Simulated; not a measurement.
Relaxation of C₄₈H₄₆, a nanocrystal cut from hexagonal diamond with RKS PBE-D4/def2-SVP.

```sh
$ dft run in.yaml --threads 11 --pin off --events-out ev --progress --plain --max-ram 174080MiB --backend cuda --devices 0, --max-vram 75GiB
```

```yaml
crystal:
  periodic: [false, false, false]
  atoms:
    - {symbol: C, position_ang: [-1.881690, -2.509120, -1.827590]}
    - {symbol: C, position_ang: [-3.100450, -1.787900, -2.393770]}
    - {symbol: C, position_ang: [-1.887060, -2.512820, -0.283730]}
    - {symbol: C, position_ang: [-3.118630, -1.797140, 0.280360]}
    - {symbol: C, position_ang: [-1.881580, -2.500460, 2.372310]}
    - {symbol: C, position_ang: [-3.119870, -1.797390, 1.827110]}
    - {symbol: C, position_ang: [-3.114190, -0.371280, -1.828950]}
    - {symbol: C, position_ang: [-3.120170, -0.373210, -0.285140]}
    - {symbol: C, position_ang: [-3.108330, -0.373170, 2.371600]}
    - {symbol: C, position_ang: [0.630970, -2.509180, -1.822630]}
    - {symbol: C, position_ang: [-0.623300, -1.797910, -2.318810]}
    - {symbol: C, position_ang: [0.627750, -2.513550, -0.281480]}
    - {symbol: C, position_ang: [-0.629690, -1.815000, 0.259070]}
    - {symbol: C, position_ang: [0.615640, -2.496610, 2.377560]}
    - {symbol: C, position_ang: [-0.632610, -1.816470, 1.813600]}
    - {symbol: C, position_ang: [-0.622350, -0.358910, -1.799380]}
    - {symbol: C, position_ang: [-1.868060, 0.360870, -2.319630]}
    - {symbol: C, position_ang: [-0.628700, -0.362250, -0.255580]}
    - {symbol: C, position_ang: [-1.886490, 0.365200, 0.258260]}
    - {symbol: C, position_ang: [-0.630690, -0.362610, 2.297090]}
    - {symbol: C, position_ang: [-1.889960, 0.364250, 1.813070]}
    - {symbol: C, position_ang: [-1.854510, 1.802660, -1.823990]}
    - {symbol: C, position_ang: [-1.860160, 1.803110, -0.282790]}
    - {symbol: C, position_ang: [-1.851890, 1.785690, 2.376570]}
    - {symbol: C, position_ang: [1.852560, -1.786410, -2.375360]}
    - {symbol: C, position_ang: [1.859770, -1.803240, 0.282790]}
    - {symbol: C, position_ang: [1.854070, -1.803110, 1.824150]}
    - {symbol: C, position_ang: [1.889290, -0.364520, -1.812710]}
    - {symbol: C, position_ang: [0.630620, 0.363110, -2.296950]}
    - {symbol: C, position_ang: [1.885600, -0.365180, -0.258150]}
    - {symbol: C, position_ang: [0.628100, 0.362530, 0.255860]}
    - {symbol: C, position_ang: [1.868460, -0.361160, 2.319790]}
    - {symbol: C, position_ang: [0.622830, 0.359110, 1.799660]}
    - {symbol: C, position_ang: [0.631950, 1.817100, -1.813600]}
    - {symbol: C, position_ang: [-0.616710, 2.496870, -2.377150]}
    - {symbol: C, position_ang: [0.629650, 1.815230, -0.259100]}
    - {symbol: C, position_ang: [-0.627820, 2.513050, 0.281330]}
    - {symbol: C, position_ang: [0.624400, 1.797990, 2.318990]}
    - {symbol: C, position_ang: [-0.630290, 2.508480, 1.822730]}
    - {symbol: C, position_ang: [3.107590, 0.372750, -2.372060]}
    - {symbol: C, position_ang: [3.119960, 0.372700, 0.284880]}
    - {symbol: C, position_ang: [3.114320, 0.371240, 1.828630]}
    - {symbol: C, position_ang: [3.119260, 1.797350, -1.827660]}
    - {symbol: C, position_ang: [1.880690, 2.501140, -2.372580]}
    - {symbol: C, position_ang: [3.118250, 1.796890, -0.280450]}
    - {symbol: C, position_ang: [1.887040, 2.512930, 0.284110]}
    - {symbol: C, position_ang: [3.101560, 1.787990, 2.393060]}
    - {symbol: C, position_ang: [1.882410, 2.508760, 1.827720]}
    - {symbol: H, position_ang: [-1.870480, -3.541010, -2.197430]}
    - {symbol: H, position_ang: [-4.021290, -2.318090, -2.149270]}
    - {symbol: H, position_ang: [-3.030770, -1.748620, -3.483830]}
    - {symbol: H, position_ang: [-1.889080, -3.553800, 0.051190]}
    - {symbol: H, position_ang: [-4.019380, -2.316810, -0.056320]}
    - {symbol: H, position_ang: [-1.887780, -3.562780, 2.126860]}
    - {symbol: H, position_ang: [-1.872060, -2.425080, 3.462540]}
    - {symbol: H, position_ang: [-4.015120, -2.312520, 2.190670]}
    - {symbol: H, position_ang: [-4.001150, 0.155670, -2.199770]}
    - {symbol: H, position_ang: [-4.021950, 0.146720, 0.049250]}
    - {symbol: H, position_ang: [-4.029890, 0.155090, 2.125040]}
    - {symbol: H, position_ang: [-3.039490, -0.400970, 3.462080]}
    - {symbol: H, position_ang: [0.624230, -3.539640, -2.195730]}
    - {symbol: H, position_ang: [-0.620360, -1.785280, -3.415560]}
    - {symbol: H, position_ang: [0.627210, -3.553430, 0.056650]}
    - {symbol: H, position_ang: [0.621340, -3.561300, 2.140100]}
    - {symbol: H, position_ang: [0.609060, -2.411510, 3.467540]}
    - {symbol: H, position_ang: [-1.855440, 0.356530, -3.416240]}
    - {symbol: H, position_ang: [-0.622970, -0.358480, 3.394470]}
    - {symbol: H, position_ang: [-2.749560, 2.313120, -2.196920]}
    - {symbol: H, position_ang: [-2.760220, 2.324500, 0.054930]}
    - {symbol: H, position_ang: [-2.770030, 2.325590, 2.139580]}
    - {symbol: H, position_ang: [-1.781330, 1.736710, 3.466740]}
    - {symbol: H, position_ang: [1.782540, -1.738350, -3.465200]}
    - {symbol: H, position_ang: [2.770840, -2.325380, -2.137360]}
    - {symbol: H, position_ang: [2.760270, -2.324550, -0.054070]}
    - {symbol: H, position_ang: [2.748940, -2.313670, 2.197860]}
    - {symbol: H, position_ang: [0.623120, 0.358330, -3.394350]}
    - {symbol: H, position_ang: [1.855490, -0.355130, 3.416400]}
    - {symbol: H, position_ang: [-0.609390, 2.411790, -3.466910]}
    - {symbol: H, position_ang: [-0.622380, 3.561430, -2.139470]}
    - {symbol: H, position_ang: [-0.627290, 3.553310, -0.055260]}
    - {symbol: H, position_ang: [0.623090, 1.785170, 3.415650]}
    - {symbol: H, position_ang: [-0.624300, 3.538750, 2.196550]}
    - {symbol: H, position_ang: [3.037820, 0.401370, -3.462720]}
    - {symbol: H, position_ang: [4.029880, -0.154730, -2.125520]}
    - {symbol: H, position_ang: [4.022040, -0.146880, -0.050440]}
    - {symbol: H, position_ang: [4.001500, -0.155070, 2.198770]}
    - {symbol: H, position_ang: [4.014130, 2.313170, -2.192590]}
    - {symbol: H, position_ang: [1.870700, 2.425770, -3.463010]}
    - {symbol: H, position_ang: [1.886560, 3.563620, -2.126660]}
    - {symbol: H, position_ang: [4.019370, 2.316790, 0.055040]}
    - {symbol: H, position_ang: [1.889310, 3.553800, -0.051420]}
    - {symbol: H, position_ang: [3.033960, 1.748430, 3.483180]}
    - {symbol: H, position_ang: [4.021670, 2.318640, 2.146940]}
    - {symbol: H, position_ang: [1.871130, 3.540350, 2.196970]}
basis:
  gaussian: {orbitals: def2-SVP, fitting: {mean_field: def2-universal-jkfit}}
hamiltonian: {xc: pbe, dispersion: d4}
scf: {lower_state_search: "off"}
output: {orbitals: {seedname: orbitals}}
relax: {f_tol: 0.03, max_steps: 70}
```

Run time 28 s (11 threads of AMD EPYC 7R13 on a shared host and a whole NVIDIA H100 80GB HBM3), peak host memory 1.4 GiB.

Positions (Å) and forces (eV/Å) at steps 1, 2 of 4:

```xyz
94
step=1 energy=-50436.0084 eV
C    -1.882   -2.509   -1.828   -0.059    0.219   -0.348
C    -3.100   -1.788   -2.394    0.235    0.138    0.299
C    -1.887   -2.513   -0.284   -0.123    0.216   -0.028
C    -3.119   -1.797    0.280    0.100    0.054    0.070
C    -1.882   -2.500    2.372   -0.096    0.395   -0.380
C    -3.120   -1.797    1.827    0.084    0.060    0.289
C    -3.114   -0.371   -1.829    0.163   -0.162   -0.342
C    -3.120   -0.373   -0.285    0.121   -0.219   -0.018
C    -3.108   -0.373    2.372    0.301   -0.268   -0.380
C     0.631   -2.509   -1.823    0.065    0.229   -0.324
C    -0.623   -1.798   -2.319    0.017   -0.355    0.370
C     0.628   -2.514   -0.281    0.140    0.225   -0.010
C    -0.630   -1.815    0.259    0.004   -0.388   -0.127
C     0.616   -2.497    2.378    0.126    0.405   -0.390
C    -0.633   -1.816    1.814    0.016   -0.281    0.787
C    -0.622   -0.359   -1.799    0.030    0.011   -0.899
C    -1.868    0.361   -2.320   -0.289    0.191    0.370
C    -0.629   -0.362   -0.256    0.033    0.023    0.215
C    -1.886    0.365    0.258   -0.333    0.199   -0.123
C    -0.631   -0.363    2.297    0.031    0.016   -0.486
C    -1.890    0.364    1.813   -0.226    0.160    0.785
C    -1.855    1.803   -1.824    0.229   -0.054   -0.323
C    -1.860    1.803   -0.283    0.266    0.009   -0.010
C    -1.852    1.786    2.377    0.409   -0.101   -0.388
C     1.853   -1.786   -2.375   -0.415    0.107    0.387
C     1.860   -1.803    0.283   -0.264   -0.011    0.021
C     1.854   -1.803    1.824   -0.229    0.061    0.332
C     1.889   -0.365   -1.813    0.240   -0.152   -0.791
C     0.631    0.363   -2.297   -0.034   -0.026    0.485
C     1.886   -0.365   -0.258    0.349   -0.204    0.126
C     0.628    0.363    0.256   -0.022   -0.025   -0.218
C     1.868   -0.361    2.320    0.281   -0.182   -0.373
C     0.623    0.359    1.800   -0.042   -0.017    0.894
C     0.632    1.817   -1.814   -0.007    0.272   -0.784
C    -0.617    2.497   -2.377   -0.114   -0.407    0.392
C     0.630    1.815   -0.259   -0.009    0.385    0.131
C    -0.628    2.513    0.281   -0.141   -0.219    0.030
C     0.624    1.798    2.319   -0.025    0.345   -0.370
C    -0.630    2.508    1.823   -0.074   -0.228    0.340
C     3.108    0.373   -2.372   -0.297    0.281    0.381
C     3.120    0.373    0.285   -0.118    0.227    0.011
C     3.114    0.371    1.829   -0.159    0.160    0.335
C     3.119    1.797   -1.828   -0.086   -0.050   -0.292
C     1.881    2.501   -2.373    0.099   -0.398    0.381
C     3.118    1.797   -0.280   -0.094   -0.051   -0.087
C     1.887    2.513    0.284    0.127   -0.221    0.011
C     3.102    1.788    2.393   -0.238   -0.142   -0.300
C     1.882    2.509    1.828    0.058   -0.217    0.339
H    -1.870   -3.541   -2.197    0.053   -0.448   -0.156
H    -4.021   -2.318   -2.149   -0.520   -0.302    0.083
H    -3.031   -1.749   -3.484   -0.012   -0.007   -0.582
H    -1.889   -3.554    0.051    0.053   -0.431    0.202
H    -4.019   -2.317   -0.056   -0.390   -0.224   -0.175
H    -1.888   -3.563    2.127    0.038   -0.606   -0.117
H    -1.872   -2.425    3.463    0.035   -0.027    0.598
H    -4.015   -2.313    2.191   -0.413   -0.243    0.140
H    -4.001    0.156   -2.200   -0.361    0.267   -0.153
H    -4.022    0.147    0.049   -0.352    0.267    0.204
H    -4.030    0.155    2.125   -0.504    0.329   -0.118
H    -3.039   -0.401    3.462   -0.005    0.039    0.594
H     0.624   -3.540   -2.196   -0.053   -0.460   -0.157
H    -0.620   -1.785   -3.416   -0.002    0.052   -0.512
H     0.627   -3.553    0.057   -0.046   -0.440    0.196
H     0.621   -3.561    2.140   -0.038   -0.594   -0.096
H     0.609   -2.412    3.468   -0.037   -0.012    0.580
H    -1.855    0.357   -3.416    0.046   -0.026   -0.516
H    -0.623   -0.358    3.394    0.003    0.004    0.528
H    -2.750    2.313   -2.197   -0.428    0.189   -0.161
H    -2.760    2.325    0.055   -0.400    0.179    0.194
H    -2.770    2.326    2.140   -0.525    0.258   -0.096
H    -1.781    1.737    3.467   -0.029   -0.022    0.572
H     1.783   -1.738   -3.465    0.030    0.024   -0.587
H     2.771   -2.325   -2.137    0.527   -0.259    0.097
H     2.760   -2.325   -0.054    0.397   -0.175   -0.197
H     2.749   -2.314    2.198    0.423   -0.190    0.155
H     0.623    0.358   -3.394   -0.004   -0.003   -0.527
H     1.855   -0.355    3.416   -0.044    0.019    0.516
H    -0.609    2.412   -3.467    0.034    0.013   -0.587
H    -0.622    3.561   -2.139    0.036    0.596    0.097
H    -0.627    3.553   -0.055    0.044    0.443   -0.202
H     0.623    1.785    3.416   -0.007   -0.050    0.515
H    -0.624    3.539    2.197    0.054    0.461    0.152
H     3.038    0.401   -3.463    0.007   -0.045   -0.584
H     4.030   -0.155   -2.126    0.496   -0.327    0.113
H     4.022   -0.147   -0.050    0.340   -0.264   -0.198
H     4.002   -0.155    2.199    0.369   -0.276    0.158
H     4.014    2.313   -2.193    0.404    0.233   -0.129
H     1.871    2.426   -3.463   -0.033    0.029   -0.591
H     1.887    3.564   -2.127   -0.034    0.597    0.114
H     4.019    2.317    0.055    0.389    0.221    0.178
H     1.889    3.554   -0.051   -0.053    0.429   -0.198
H     3.034    1.748    3.483    0.009    0.010    0.584
H     4.022    2.319    2.147    0.522    0.298   -0.082
H     1.871    3.540    2.197   -0.052    0.463    0.164
94
step=2 energy=-50436.4684 eV
C    -1.897   -2.523   -1.846   -0.005    0.060   -0.133
C    -3.124   -1.801   -2.412    0.121    0.070    0.111
C    -1.901   -2.522   -0.288   -0.034   -0.038    0.144
C    -3.137   -1.808    0.289    0.004    0.002   -0.134
C    -1.896   -2.518    2.388   -0.002    0.142   -0.085
C    -3.142   -1.810    1.849    0.085    0.050    0.090
C    -3.133   -0.378   -1.847    0.044   -0.034   -0.134
C    -3.135   -0.381   -0.289   -0.048   -0.012    0.142
C    -3.130   -0.377    2.387    0.122   -0.068   -0.083
C     0.632   -2.522   -1.840    0.019    0.096   -0.122
C    -0.630   -1.814   -2.334    0.009   -0.070    0.071
C     0.631   -2.522   -0.286    0.043    0.002    0.139
C    -0.635   -1.829    0.265    0.014   -0.111   -0.292
C     0.623   -2.510    2.393    0.020    0.150   -0.110
C    -0.637   -1.832    1.840    0.003   -0.070    0.260
C    -0.628   -0.363   -1.824    0.041    0.024   -0.302
C    -1.885    0.363   -2.335   -0.054    0.042    0.070
C    -0.633   -0.365   -0.258    0.049    0.027    0.313
C    -1.901    0.368    0.265   -0.088    0.068   -0.286
C    -0.635   -0.365    2.312    0.028    0.019   -0.060
C    -1.905    0.368    1.839   -0.057    0.037    0.259
C    -1.865    1.811   -1.842    0.093   -0.030   -0.118
C    -1.866    1.810   -0.287    0.019    0.038    0.137
C    -1.860    1.799    2.392    0.139   -0.059   -0.109
C     1.860   -1.799   -2.392   -0.135    0.062    0.113
C     1.866   -1.810    0.288   -0.018   -0.039   -0.138
C     1.865   -1.811    1.842   -0.096    0.031    0.120
C     1.905   -0.368   -1.839    0.057   -0.039   -0.263
C     0.635    0.365   -2.311   -0.025   -0.015    0.060
C     1.901   -0.368   -0.265    0.090   -0.067    0.291
C     0.633    0.365    0.258   -0.051   -0.026   -0.313
C     1.885   -0.363    2.335    0.053   -0.041   -0.071
C     0.628    0.363    1.824   -0.042   -0.029    0.302
C     0.637    1.832   -1.840   -0.007    0.070   -0.261
C    -0.623    2.510   -2.393   -0.015   -0.150    0.110
C     0.635    1.829   -0.265   -0.009    0.109    0.290
C    -0.630    2.522    0.286   -0.046    0.001   -0.134
C     0.630    1.814    2.334   -0.012    0.069   -0.069
C    -0.632    2.522    1.840   -0.025   -0.099    0.121
C     3.130    0.377   -2.387   -0.122    0.072    0.085
C     3.135    0.381    0.289    0.050    0.011   -0.147
C     3.133    0.378    1.847   -0.049    0.038    0.133
C     3.142    1.810   -1.849   -0.087   -0.049   -0.091
C     1.896    2.518   -2.388    0.006   -0.143    0.086
C     3.137    1.808   -0.289   -0.004   -0.004    0.130
C     1.901    2.522    0.288    0.033    0.038   -0.148
C     3.124    1.801    2.411   -0.117   -0.070   -0.111
C     1.897    2.522    1.846    0.009   -0.061    0.131
H    -1.879   -3.565   -2.216    0.012   -0.137   -0.027
H    -4.055   -2.338   -2.164   -0.149   -0.087    0.028
H    -3.061   -1.765   -3.514   -0.010   -0.005   -0.178
H    -1.895   -3.571    0.056    0.012   -0.152    0.043
H    -4.045   -2.331   -0.054   -0.124   -0.071   -0.054
H    -1.896   -3.591    2.129    0.007   -0.178   -0.032
H    -1.883   -2.461    3.492    0.006   -0.023    0.188
H    -4.047   -2.331    2.211   -0.110   -0.064    0.037
H    -4.026    0.160   -2.217   -0.112    0.079   -0.027
H    -4.040    0.150    0.055   -0.126    0.087    0.043
H    -4.058    0.161    2.128   -0.150    0.093   -0.032
H    -3.075   -0.393    3.491   -0.016    0.015    0.187
H     0.619   -3.564   -2.212   -0.005   -0.136   -0.033
H    -0.627   -1.798   -3.442    0.000    0.015   -0.175
H     0.626   -3.569    0.061   -0.001   -0.151    0.048
H     0.624   -3.586    2.149   -0.005   -0.177   -0.026
H     0.614   -2.437    3.497   -0.008   -0.016    0.184
H    -1.869    0.357   -3.443    0.013   -0.007   -0.176
H    -0.626   -0.360    3.420   -0.002   -0.001    0.197
H    -2.773    2.322   -2.214   -0.121    0.064   -0.034
H    -2.774    2.331    0.059   -0.131    0.074    0.048
H    -2.791    2.340    2.148   -0.154    0.082   -0.025
H    -1.802    1.755    3.495   -0.018    0.003    0.181
H     1.801   -1.755   -3.495    0.018   -0.002   -0.185
H     2.791   -2.339   -2.148    0.155   -0.085    0.025
H     2.775   -2.331   -0.059    0.130   -0.075   -0.049
H     2.773   -2.322    2.214    0.120   -0.063    0.033
H     0.626    0.360   -3.420    0.003    0.002   -0.197
H     1.869   -0.357    3.443   -0.011    0.006    0.176
H    -0.614    2.437   -3.496    0.007    0.017   -0.186
H    -0.624    3.586   -2.149    0.004    0.178    0.025
H    -0.626    3.569   -0.060    0.001    0.152   -0.051
H     0.628    1.798    3.442   -0.001   -0.015    0.175
H    -0.620    3.564    2.212    0.007    0.135    0.032
H     3.075    0.394   -3.491    0.017   -0.016   -0.184
H     4.058   -0.161   -2.128    0.148   -0.094    0.031
H     4.040   -0.150   -0.055    0.124   -0.086   -0.041
H     4.026   -0.160    2.217    0.114   -0.080    0.029
H     4.047    2.332   -2.211    0.106    0.061   -0.034
H     1.883    2.461   -3.492   -0.006    0.023   -0.186
H     1.896    3.591   -2.129   -0.008    0.176    0.031
H     4.045    2.331    0.054    0.123    0.070    0.055
H     1.895    3.571   -0.056   -0.012    0.151   -0.042
H     3.061    1.765    3.514    0.009    0.006    0.178
H     4.055    2.338    2.164    0.151    0.087   -0.027
H     1.879    3.565    2.216   -0.012    0.141    0.030
```

Single mean-field runs in def2-SVP are fitted with def2-universal-jkfit.
